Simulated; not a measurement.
## Abstraction of Cl: SnCl4 + Si(CH3)(SiH3)Cl → SnCl3 + Si(CH3)(SiH3)Cl2

Species: SnCl4 (tin tetrachloride) `[Cl][Sn]([Cl])([Cl])[Cl]`, singlet; Si(CH3)(SiH3)Cl, doublet; SnCl3 `[Cl][Sn]([Cl])[Cl]`, doublet; Si(CH3)(SiH3)Cl2, singlet. A radical takes Cl: the energy is the difference in strength between the Sn–Cl bond broken and the Si–Cl bond made.

Shapes, held fixed at every level: PBE0-D4/def2-TZVP. Programs: an electronic-structure code. Electronic energies: no zero-point or thermal term.

```tsv
level	kind	ΔE (kJ/mol)	less CCSD(T)/def2-TZVPP
SPW92/def2-TZVPP	LDA	-127.0	-19.5
PBE-D4/def2-TZVPP	GGA	-119.3	-11.8
r2SCAN-D4/def2-TZVPP	meta-GGA	-115.5	-8.0
B3LYP-D4/def2-TZVPP	global hybrid	-122.7	-15.2
wB97X-V/def2-TZVPP	range-separated hybrid	-111.9	-4.4
B2PLYP/def2-TZVPP	double hybrid	-117.3	-9.8
CCSD(T)/def2-SVP	coupled cluster or CI	-99.1	+8.4
CCSD(T)/def2-TZVPP	coupled cluster or CI	-107.5	0.0
```

The highest level, CCSD(T)/def2-TZVPP, gives ΔE = -107.5 kJ/mol; the levels span -127.0 to -99.1. The column of differences is taken from that level and isn't an error. No measured value is set beside it here. Open shells run unrestricted. For atoms past krypton def2 sets carry core potentials with scalar relativity. Outer-core shells of Sn are correlated, in sets that cover them unevenly.

Time and hardware: 34 timed runs behind this (inputs of 4 to 11 atoms) took 0.9 s to 19 min of wall time each (median 6.3 s), on 4 threads of Arm Neoverse V1 or Arm Neoverse V2 (where recorded). Some hosts were shared, so the times are rough. The program was a development build.
